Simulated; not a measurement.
Md3+, configuration [Rn] 5f8.5 6d3.5 (fractional occupations, a model configuration).

All-electron calculation, Dirac Kohn-Sham, PBE, spin-unpolarised, spherical densities, finite nucleus; open shells are shared between the two j in proportion to 2j + 1; Fermi nuclear charge, rms radius 5.89 fm (estimated from 0.836 A^(1/3) + 0.57 fm). Program: a radial shooting solver on a logarithmic mesh with Libxc functionals.

Energy parts (hartree):
part                       energy
total                 -35807.1162
kinetic                46422.0340
electron-nucleus      -94652.1552
Hartree                12992.5467
exchange-correlation    -569.5416

Orbitals (lengths in bohr, moments of r in powers of bohr; r(max) is where P^2 peaks):
orbital     occ.  eigenvalue (hartree)      <r>    r(max)       <r^4>   <1/r>  small-component weight
1s1/2          2             -5358.673  0.01181  0.006779   1.174e-07   146.4                1.59e-01
2s1/2          2             -1039.795  0.04866   0.04184  0.00001511   37.89                3.82e-02
2p1/2          2             -1007.695  0.03877   0.02891   8.326e-06   37.99                3.85e-02
2p3/2          4             -781.3980  0.05031   0.03909  0.00001881   25.41                3.11e-02
3s1/2          2             -271.4974   0.1274    0.1188   0.0005366   13.61                1.33e-02
3p1/2          2             -256.4164   0.1188    0.1092   0.0004451   13.55                1.33e-02
3p3/2          4             -203.0179   0.1394    0.1292   0.0008031   10.21                1.11e-02
3d3/2          4             -179.2823   0.1196   0.09856   0.0004957   10.11                1.10e-02
3d5/2          6             -169.1050   0.1255    0.1037   0.0005824   9.508                1.05e-02
4s1/2          2             -74.18297   0.2745    0.2633     0.01040   5.839                5.00e-03
4p1/2          2             -67.11030   0.2712    0.2583     0.01031   5.737                4.91e-03
4p3/2          4             -52.54419   0.3103    0.2958     0.01735   4.594                4.07e-03
4d3/2          4             -41.38721   0.3036    0.2823     0.01724   4.422                3.85e-03
4d5/2          6             -38.81604   0.3148    0.2926     0.01975   4.210                3.66e-03
4f5/2          6             -24.12119   0.2969    0.2437     0.01810   3.975                3.32e-03
4f7/2          8             -23.40224   0.3022    0.2481     0.01930   3.895                3.24e-03
5s1/2          2             -18.60212   0.5557    0.5343      0.1662   2.661                1.76e-03
5p1/2          2             -15.64799   0.5710    0.5442      0.1899   2.552                1.66e-03
5p3/2          4             -11.81459   0.6510    0.6180      0.3202   2.117                1.34e-03
5d3/2          4              -7.46803   0.7058    0.6513      0.4729   1.907                1.13e-03
5d5/2          6              -6.89275   0.7320    0.6738      0.5475   1.823                1.06e-03
6s1/2          2              -3.87398    1.178     1.095       3.382   1.156                4.73e-04
6p1/2          2              -2.92021    1.283     1.170       4.922   1.049                3.97e-04
6p3/2          4              -2.20618    1.503     1.358       9.305  0.8646                2.91e-04
5f5/2    3.64286              -2.01606   0.9401    0.7740       1.949   1.391                6.54e-04
5f7/2    4.85714              -1.91912   0.9617    0.7883       2.151   1.358                6.29e-04
6d3/2        1.4              -1.11228    1.985     1.694       31.31  0.6424                1.62e-04
6d5/2        2.1              -1.05031    2.077     1.771       37.39  0.6111                1.48e-04

The highest occupied level is 6d5/2 at -28.580 eV. The electron density at the nucleus is 1.328e+07 e/bohr^3. The density falls to 0.001 e/bohr^3 at r = 3.77 bohr. Summed over all electrons, <r^2> = 55.48 bohr^2, which gives a Langevin (diamagnetic) susceptibility term of -43.9 x 10^-6 cm^3/mol.

Time and hardware: the calculation behind this took 0.2 s of wall time on one thread (processor not recorded).
